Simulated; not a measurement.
Two isomers of C3H10SSi: A = `CCS[SiH2]C`, B = `CC(C)([SiH3])S`.

Isolated molecules relaxed with PBE0-D4/def2-TZVP; ΔE leaves out vibrations. CCSD(T)/CBS is the MP2 limit (def2-TZVPP, def2-QZVPP) plus CCSD(T) − MP2 in def2-TZVPP, frozen cores. Functionals use def2-TZVPP. B3LYP here is the variant with VWN-RPA as its local correlation; programs differ in this. Each species was taken in one conformer, which may not be the lowest.

A:

Z-matrix (Å, degrees):
```
C
C 1 1.514
H 1 1.091 2 110.9
H 1 1.092 2 111.4 3 120.1
H 1 1.094 2 110.3 3 -120.0
S 2 1.826 1 114.0 3 -56.9
H 2 1.092 1 110.8 3 60.6
H 2 1.092 1 111.5 3 179.8
Si 6 2.131 2 100.9 1 -76.2
C 9 1.865 6 107.5 2 -171.0
H 9 1.490 6 111.9 2 67.9
H 9 1.491 6 108.6 2 -49.9
H 10 1.092 9 110.7 6 -60.2
H 10 1.092 9 110.8 6 60.1
H 10 1.093 9 110.2 6 -179.7
```

B:

Z-matrix (Å, degrees):
```
C
C 1 1.525
H 1 1.091 2 111.7
H 1 1.095 2 110.8 3 121.2
H 1 1.095 2 110.3 3 -119.9
C 2 1.525 1 110.9 3 179.3
Si 2 1.900 1 109.5 3 -59.7
S 2 1.822 1 110.8 3 55.9
H 6 1.095 2 110.3 1 -59.5
H 6 1.091 2 111.7 1 -179.4
H 6 1.095 2 110.8 1 59.5
H 7 1.488 2 107.6 1 -61.1
H 7 1.486 2 110.5 1 179.7
H 7 1.486 2 110.5 1 58.1
H 8 1.347 2 96.7 1 61.5
```

**Question.** Which is lower in electronic energy at CCSD(T)/CBS, and by how much? (An estimate is asked.)

**Answer.** Computed: A, by 25.4 kcal/mol.

**Question.** Give E(B) − E(A) in kcal/mol with ωB97M-V, PBE-D4, HF/def2-TZVPP, B2PLYP, MP2/def2-TZVPP, B3LYP-D4, r2SCAN-D4. (An estimate is asked.)

**Answer.** The program gave: ωB97M-V 25.7, PBE-D4 26.5, HF/def2-TZVPP 28.9, B2PLYP 27.0, MP2/def2-TZVPP 24.5, B3LYP-D4 26.4, r2SCAN-D4 27.4. None reverses the order clearly.

Largest T1 diagnostic: 0.010.

In def2-TZVPP, CCSD(T) changes the Hartree–Fock value by −4.5 kcal/mol (the triples alone add −0.6 kcal/mol) and MP2 changes it by −4.4 kcal/mol. The D4 term adds −1.9 kcal/mol with B3LYP and −1.0 kcal/mol with PBE0; it sums over pairs of atoms, weighted by their polarisabilities, and B3LYP, whose exchange is more repulsive, gets the larger term.

Wall-clock times of runs on species here (15 atoms): PBE0-D4/def2-TZVPP single point (2 runs), 2.1 to 4.2 s each; PBE-D4/def2-TZVPP single point (2 runs), 2.7 to 4.4 s each; B3LYP-D4/def2-TZVPP single point (2 runs), 2.6 to 4.9 s each; CCSD(T)/def2-TZVPP single point (2 runs), 4.6 to 5.5 s each; MP2/def2-QZVPP single point (2 runs), 4.4 to 6 s each; PBE0-D4/def2-TZVP relaxation (2 runs), 15 to 26 s each. They ran on one NVIDIA H100 GPU, with 2 threads of AMD EPYC 7R13. The hosts and some GPUs were shared, and the program was a development build.
